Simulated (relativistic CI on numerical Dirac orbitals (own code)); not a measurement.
## Forbidden lines of Ra52+

Calculated at this level of theory: Dirac-Coulomb-Breit CI, orbitals from a KLI potential per configuration, model QED, unscaled Slater integrals (own radial code, finite nucleus).

CI space (outside the closed core [Ar] 3d10): 4s²4p⁶, 4s²4p⁵4d, 4s²4p⁵4f, 4s4p⁶4d, 4s4p⁶4f, 4p⁶4d4f, 4s²4p⁵5s, 4s²4p⁵5p, 4s²4p⁵5d, 4s4p⁶5s, 4s²4p⁵5f, 4s4p⁶5p, 4s²4p⁵5g, 4s4p⁶5d, 4p⁶4f5s, 4s4p⁶5f, 4s²4p⁵6s, 4s²4p⁵6p, 4s4p⁶5g, 4s²4p⁵6d, 4s²4p⁵6f, 4p⁶4d², 4p⁵4d³, 4p⁵4d²4f, 4p⁵4d²5s, 4p⁵4d²5p, 4p⁶4f², 4p⁵4d4f², 4p⁵4f³, 4p⁵4f²5s, 4p⁵4f²5p, 4p⁶4d5s, 4p⁵4d4f5s, 4p⁵4d5s², 4p⁵4d5s5p. Double excitations out of closed p, d and f shells are left out; levels of such configurations are missing from the list, as are those of other unlisted configurations, and high levels can miss mixing partners. These lack a partner that the ground configuration has and come out too high: 4s²4p⁵5d, 4s²4p⁵5f, 4s²4p⁵5g, 4s²4p⁵6s, 4s²4p⁵6p.

```csv
λ vac (nm),Lower,Upper,Type,A (s⁻¹),E lower (10³ cm⁻¹),E upper (10³ cm⁻¹)
1.3782,4s²4p⁵4d ³P°0 [2],4s²4p⁵5s ³P°2 [34],E2,5.90e+08,1604.8,8860.5
1.3879,4s²4p⁵4d ³F°2 [10],4s²4p⁵5s ³P°0 [51],E2,5.46e+09,3564.7,10769.7
1.3892,4s²4p⁵4d ³P°1 [3],4s²4p⁵5s ³P°2 [34],E2,1.67e+09,1662.1,8860.5
1.3934,4s²4p⁵4d ³F°3 [4],4s²4p⁵5s ³P°2 [34],E2,1.63e+09,1683.8,8860.5
1.3965,4s²4p⁵4d ³D°2 [5],4s²4p⁵5s ³P°2 [34],E2,1.99e+09,1699.8,8860.5
1.4657,4s²4p⁵4d ³F°4 [6],4s²4p⁵5s ³P°2 [34],E2,4.49e+09,2038.0,8860.5
1.4698,4s²4p⁵4d ³P°2 [12],4s²4p⁵5s ³P°0 [51],E2,7.04e+09,3966.2,10769.7
1.4716,4s²4p⁵4d ¹D°2 [7],4s²4p⁵5s ³P°2 [34],E2,6.44e+08,2065.4,8860.5
1.4839,4s²4p⁵4d ³D°3 [8],4s²4p⁵5s ³P°2 [34],E2,1.85e+09,2121.6,8860.5
1.8699,4s4p⁶4d ¹D2 [25],4p⁶4d² ¹S0 [50],E2,2.44e+09,5312.9,10660.9
1.8756,4s4p⁶4d ³D3 [24],4p⁶4d² ¹D2 [49],E2,4.95e+08,5225.7,10557.4
1.8849,4s4p⁶4d ³D1 [22],4p⁶4d² ³P1 [43],E2,1.02e+09,4862.1,10167.4
1.8885,4s4p⁶4d ³D3 [24],4p⁶4d² ³F4 [48],E2,1.37e+09,5225.7,10521.0
1.8905,4s4p⁶4d ³D1 [22],4p⁶4d² ³P2 [41],E2,7.02e+08,4862.1,10151.6
1.8942,4s4p⁶4d ³D2 [23],4p⁶4d² ¹G4 [42],E2,8.89e+08,4886.8,10166.0
1.9065,4s4p⁶4d ³D1 [22],4p⁶4d² ³F3 [40],E2,4.29e+08,4862.1,10107.4
1.9068,4s4p⁶4d ¹D2 [25],4p⁶4d² ¹D2 [49],E2,1.77e+09,5312.9,10557.4
1.9155,4s4p⁶4d ³D2 [23],4p⁶4d² ³F3 [40],E2,7.49e+08,4886.8,10107.4
1.9165,4s4p⁶4f ³F°4 [32],4p⁶4d4f ³H°6 [149],E2,9.94e+08,7362.2,12580.2
1.9201,4s4p⁶4d ¹D2 [25],4p⁶4d² ³F4 [48],E2,8.10e+08,5312.9,10521.0
1.9358,4s4p⁶4f ³F°4 [32],4p⁶4d4f ³F°4 [146],E2,3.67e+08,7362.2,12528.2
1.9516,4s4p⁶4f ¹F°3 [33],4p⁶4d4f ³F°4 [146],E2,4.14e+08,7404.2,12528.2
2.0236,4s4p⁶4d ³D3 [24],4p⁶4d² ³P1 [43],E2,7.23e+08,5225.7,10167.4
2.0242,4s4p⁶4d ³D3 [24],4p⁶4d² ¹G4 [42],E2,3.56e+08,5225.7,10166.0
2.0301,4s4p⁶4d ³D3 [24],4p⁶4d² ³P2 [41],E2,5.92e+08,5225.7,10151.6
2.0485,4s4p⁶4d ³D3 [24],4p⁶4d² ³F3 [40],E2,4.37e+08,5225.7,10107.4
2.0547,4s4p⁶4d ³D1 [22],4p⁶4d² ³F2 [38],E2,4.81e+08,4862.1,9729.0
2.0605,4s4p⁶4d ¹D2 [25],4p⁶4d² ¹G4 [42],E2,5.06e+08,5312.9,10166.0
2.0652,4s4p⁶4d ³D2 [23],4p⁶4d² ³F2 [38],E2,9.41e+08,4886.8,9729.0
2.0837,4s4p⁶4f ³F°2 [30],4p⁶4d4f ³H°4 [90],E2,3.97e+08,7251.0,12050.2
```

Terms are leading LS components. Brackets give the number of a level in order of energy, since labels repeat. The list gives strong lines, with weight on those to low levels, among the lowest 400 of 2891 levels, so that lines to higher ones, which can be the strongest, are missing. Levels whose partners in the same complex of configurations lie outside the list can be far off, and so can their lines. Rates are taken at the computed energies, electric ones in the length gauge.

At this charge energies of transitions that change n are usually good to better than 1 %, and those within a shell (Δn = 0) to a few per cent.

**Question.** From the table, what is the radiative lifetime of 4s²4p⁵5s ³P°2?

**Answer.** The listed rates from this level add up to about 1.29e+10 s⁻¹, 99 % of its decay; with all channels τ = 7.71e-11 s.

LS names give the leading component of a level, which can be under half, so a name can repeat, a term be missing and a line seem to break the LS rules.

Time and hardware: the run behind this took 2.7 s of wall time on one thread of Intel Xeon 6975P-C (Granite Rapids). The host was shared, so the time is rough.
